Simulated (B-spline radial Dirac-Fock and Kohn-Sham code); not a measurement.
The M5-N45N45 Auger spectrum of Fm³⁺

System: fermium as Fm³⁺ in the configuration [Rn] 5f11.

Input of the calculation (task.json; shells as n, l, electrons):

```json
{"items": [{
  "Z": 100,
  "q": 3,
  "cfg": [[1, 0, 2], [2, 0, 2], [2, 1, 6], [3, 0, 2], [3, 1, 6], [3, 2, 10], [4, 0, 2], [4, 1, 6], [4, 2, 10], [4, 3, 14], [5, 0, 2], [5, 1, 6], [5, 2, 10], [5, 3, 11], [6, 0, 2], [6, 1, 6]],
  "A": 257,
  "rrms": 5.8852,
  "do": ["binding", "quiet", "double"]
}]}
```

Launch: `python xray_run.py task.json out`

Level of theory: ΔSCF Dirac-Fock with Breit, self-energy and vacuum polarisation, finite nucleus, configuration average; a radial finite-basis atomic code. The two-hole levels come from diagonalising the Coulomb interaction among the jj configurations; intensities are independent-particle Coulomb rates. Kinetic energies are from the vacuum level. Electron correlation is not included. Open outer shells are spectators and are not coupled to the holes.

```
kinetic energy (eV)  J  leading jj holes (weight)  leading LS term (weight)
             2261.3  0                N4N4 (1.00)                ³P0 (0.53)
             2274.6  2                N4N4 (1.00)                ³F2 (0.63)
             2335.8  4                N4N5 (1.00)                ¹G4 (0.84)
             2336.7  1                N4N5 (1.00)                ³P1 (1.00)
             2339.0  2                N4N5 (1.00)                ³P2 (0.51)
             2344.3  3                N4N5 (1.00)                ³F3 (1.00)
             2393.7  0                N5N5 (1.00)                ¹S0 (0.53)
             2405.0  2                N5N5 (1.00)                ¹D2 (0.49)
             2409.7  4                N5N5 (1.00)                ³F4 (0.84)
```

The intensity is shared as follows: 2409.7 eV 26.7 %, 2335.8 eV 21.4 %, 2405.0 eV 18.9 %, 2344.3 eV 10.4 %, 2339.0 eV 10.0 %, 2336.7 eV 6.4 %, 2393.7 eV 5.6 %, 2274.6 eV 0.5 %, 2261.3 eV 0.2 %.

The strongest line, by its leading LS label ³F4, lies at 2409.7 eV. The mean weight of the leading component is 1.00 in jj and 0.71 in LS coupling, so jj labels describe these levels better.
